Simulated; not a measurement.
All-electron atom: Cf I in [Rn] 5f(up 5.5, down 4.5) 7s2 (fractional occupations, a model configuration).

Calculated with a radial shooting solver on a logarithmic mesh with Libxc functionals: non-relativistic Kohn-Sham, r2SCAN, spin-polarised, spherical densities, point nucleus; meta-GGA in the generalised Kohn-Sham scheme; relativity is left out, which matters for an element this heavy.

Energy parts (eV):
| part | energy |
|---|---|
| total | -811512.14 |
| kinetic | 811357.98 |
| electron-nucleus | -1925673.15 |
| Hartree | 315967.34 |
| exchange-correlation | -13164.32 |

Orbitals (lengths in bohr, moments of r in powers of bohr; r(90%) holds 90 % of the orbital's charge):
| orbital | occ. | eigenvalue (eV) | r(90%) | <r> | <1/r> |
|---|---|---|---|---|---|
| 1s up | 1 | -114651.9 | 0.0274 | 0.01543 | 97.43 |
| 1s down | 1 | -114651.9 | 0.0274 | 0.01543 | 97.43 |
| 2s up | 1 | -20173.46 | 0.0986 | 0.06439 | 23.18 |
| 2s down | 1 | -20173.45 | 0.0986 | 0.06439 | 23.18 |
| 2p up | 3 | -19553.30 | 0.0874 | 0.05427 | 23.22 |
| 2p down | 3 | -19553.30 | 0.0874 | 0.05427 | 23.22 |
| 3s up | 1 | -5197.920 | 0.232 | 0.1595 | 9.189 |
| 3s down | 1 | -5197.642 | 0.232 | 0.1595 | 9.189 |
| 3p up | 3 | -4891.048 | 0.224 | 0.1510 | 9.149 |
| 3p down | 3 | -4890.797 | 0.224 | 0.1510 | 9.149 |
| 3d up | 5 | -4318.371 | 0.201 | 0.1306 | 9.100 |
| 3d down | 5 | -4318.197 | 0.201 | 0.1306 | 9.100 |
| 4s up | 1 | -1358.213 | 0.477 | 0.3359 | 4.223 |
| 4s down | 1 | -1358.176 | 0.477 | 0.3359 | 4.222 |
| 4p up | 3 | -1212.533 | 0.480 | 0.3344 | 4.145 |
| 4p down | 3 | -1212.483 | 0.480 | 0.3344 | 4.145 |
| 4d up | 5 | -940.5478 | 0.483 | 0.3286 | 3.998 |
| 4d down | 5 | -940.4605 | 0.483 | 0.3285 | 3.998 |
| 4f up | 7 | -562.4384 | 0.476 | 0.3111 | 3.781 |
| 4f down | 7 | -562.2540 | 0.476 | 0.3111 | 3.781 |
| 5s up | 1 | -297.0973 | 0.962 | 0.6841 | 1.985 |
| 5s down | 1 | -296.3061 | 0.961 | 0.6838 | 1.987 |
| 5p up | 3 | -238.1892 | 1.01 | 0.7093 | 1.897 |
| 5p down | 3 | -237.3609 | 1.00 | 0.7089 | 1.898 |
| 5d up | 5 | -134.0006 | 1.13 | 0.7770 | 1.700 |
| 5d down | 5 | -133.1116 | 1.13 | 0.7767 | 1.702 |
| 6s up | 1 | -39.4832 | 2.23 | 1.563 | 0.8223 |
| 6s down | 1 | -39.0349 | 2.24 | 1.569 | 0.8180 |
| 6p up | 3 | -23.4551 | 2.56 | 1.765 | 0.7233 |
| 6p down | 3 | -23.1330 | 2.57 | 1.773 | 0.7189 |
| 5f up | 5.5 | -12.8366 | 1.71 | 1.081 | 1.227 |
| 5f down | 4.5 | -12.0056 | 1.73 | 1.087 | 1.222 |
| 7s up | 1 | -3.3778 | 6.92 | 4.747 | 0.2564 |
| 7s down | 1 | -3.3397 | 6.97 | 4.782 | 0.2545 |

The highest occupied level is 7s down at -3.340 eV. Summed over all electrons, <r^2> = 107.6 bohr^2, which gives a Langevin (diamagnetic) susceptibility term of -85.2 x 10^-6 cm^3/mol.

Run time: the run behind this needed 0.25 s on one thread (processor not recorded).
